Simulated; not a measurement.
Reactions of B₂ClH₆NSi, SMILES `B[SiH](Cl)BN`.

Gas-phase electronic energies from the program, PBE0-D4/def2-TZVP geometries. CCSD(T)/CBS adds triple-zeta CCSD(T) − MP2 to the extrapolated MP2 energy (def2 sets, frozen cores). This one scheme is used for every species. DFT in def2-TZVPP. For Br, Ga outer-core shells are correlated without core-valence functions, which leaves a few kJ/mol of doubt a bond. Scalar relativity is left out up to krypton. One conformer a species, not always the lowest.

```
                                                              reaction  MP2/CBS(def2) (kJ/mol)  CCSD/CBS(def2) (kJ/mol)  ωB97M-V (kJ/mol)  ωB97X-V (kJ/mol)  CCSD(T)/CBS(def2) (kJ/mol)
                    `B[SiH](Cl)BN` + `BNCC` → `BN(B)CC` + `NB[SiH2]Cl`                    -116                     -109              -110              -106                        -108
`B[SiH](Cl)BN` + `O[SiH](O)[SiH3]` → `BO[SiH](O)[SiH3]` + `NB[SiH2]Cl`                    -149                     -147              -149              -145                        -145
                  `B[SiH](Cl)BN` + `CC(C)N` → `BNC(C)C` + `NB[SiH2]Cl`                    -169                     -163              -168              -163                        -164
                        `B[SiH](Cl)BN` + `CBr` → `NBCBr` + `B[SiH2]Cl`                     -20                      -18               -17               -14                         -16
                      `B[SiH](Cl)BN` + `CNC` → `CN(C)BN` + `B[SiH2]Cl`                    -105                     -100              -101               -98                         -98
         `B[SiH](Cl)BN` + `[NH2][GaH2]` → `B[NH][GaH2]` + `NB[SiH2]Cl`                    -146                     -141              -145              -140                        -140
                      `B[SiH](Cl)BN` + `N=CF` → `BN=CF` + `NB[SiH2]Cl`                    -125                     -117              -124              -119                        -117
```

Largest T1 diagnostic: 0.015, for `BN=CF`.

Wall-clock times of runs on species here (5 to 15 atoms): PBE0-D4/def2-TZVPP single point (17 runs), 0.45 to 3.8 s each on 2 to 4 threads; B97M-V/def2-TZVPP single point (16 runs), 1 to 18 s each on 2 to 4 threads; PBE0-D4/def2-TZVP relaxation (17 runs), 2.3 to 40 s each on 2 to 4 threads, plus one NVIDIA H100 GPU for one of the runs; PBE0-D4/def2-TZVP vibrational analysis (16 runs), 11 s to 5.3 min each on 2 to 4 threads, plus one NVIDIA H100 GPU for one of the runs. They ran on various AMD EPYC, Arm Neoverse and Intel Xeon processors (where recorded). Some hosts and some GPUs were shared, and the program was a development build.
